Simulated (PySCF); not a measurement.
The scaffold HS-X carries different groups X. All species are isolated molecules in the gas phase. One relaxed conformer stands for each flexible species; it need not be the lowest. Strings in code marks are SMILES.

The four lowest singlet excitations (Tamm–Dancoff). Method: PBE-D3(BJ)/def2-TZVP // B3LYP-D3(BJ)/def2-TZVP (PySCF 2.14.0). Excitations are Tamm–Dancoff values on a coarser integration grid. The basis has no diffuse functions, so Rydberg states are missing or too high.

```json
[
 {"state": "S1", "energy (eV)": "5.83", "wavelength (nm)": "213", "oscillator strength": "0.000"},
 {"state": "S2", "energy (eV)": "6.38", "wavelength (nm)": "194", "oscillator strength": "0.178"},
 {"state": "S3", "energy (eV)": "6.59", "wavelength (nm)": "188", "oscillator strength": "0.000"},
 {"state": "S4", "energy (eV)": "7.02", "wavelength (nm)": "177", "oscillator strength": "0.013"}
]
```

Name which member gives these states.
A. `FCS` (F–C–S–H torsion 76°)
B. `C[S@](=O)S` (O–S–S–H torsion 85°)
C. `BS`
D. `CC(C)S` (C–C–S–H torsion 64°)

C, `BS`
